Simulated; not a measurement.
Calculated with an electronic-structure code (gas phase, PBE0-D4/def2-TZVP geometries, no zero-point term in ΔE). CBS: MP2 limit from def2 TZ/QZ plus the TZ coupled-cluster correction, frozen cores. Functionals use def2-TZVPP. Elements past krypton have def2 core potentials. For In outer-core shells are correlated without core-valence functions, which leaves a few kJ/mol of doubt a bond. Scalar relativity is left out up to krypton. One conformer a species, not always the lowest.

Reaction (redistribution): `[BH2][InH][F]` + `[SiH3]C[O][ZnH]` → `[BH2][InH][O][ZnH]` + `FC[SiH3]`

| level | ΔE (kcal/mol) | difference from CCSD(T)/CBS |
| --- | --- | --- |
| PBE0-D4 | 8.3 | 2.4 |
| ωB97M-V | 7.5 | 1.6 |
| B2PLYP | 5.5 | -0.4 |
| r2SCAN | 7.5 | 1.6 |
| HF/def2-TZVPP | 7.1 | 1.2 |
| MP2/def2-TZVPP | 4.4 | -1.5 |
| CCSD/def2-TZVPP | 5.9 | 0.0 |
| MP2/def2-QZVPP | 4.7 | -1.2 |
| MP2/CBS(def2) | 4.7 | -1.2 |
| CCSD/CBS(def2) | 6.2 | 0.3 |
| CCSD(T)/CBS | 5.9 | 0 |

Largest T1 diagnostic among the species: 0.018.

In def2-TZVPP, CCSD(T) changes the Hartree–Fock value by −1.5 kcal/mol (the triples alone add −0.3 kcal/mol) and MP2 by −2.7 kcal/mol. The D4 term adds +1.2 kcal/mol with B3LYP and +0.6 kcal/mol with PBE0; it sums over pairs of atoms, weighted by their polarisabilities, and B3LYP, whose exchange is more repulsive, gets the larger term.

B3LYP here is the variant with VWN-RPA as its local correlation; programs differ in this.

Wall-clock times of runs on species here (6 to 10 atoms): PBE0-D4/def2-TZVPP single point (4 runs), 1.7 to 4.7 s each on 2 to 4 threads; PBE0-D4/def2-TZVP vibrational analysis (3 runs), 55 s to 2.2 min each on 2 threads, plus one NVIDIA H100 GPU for one of the runs. They ran on various AMD EPYC, Arm Neoverse and Intel Xeon processors. The hosts and some GPUs were shared, and the program was a development build.
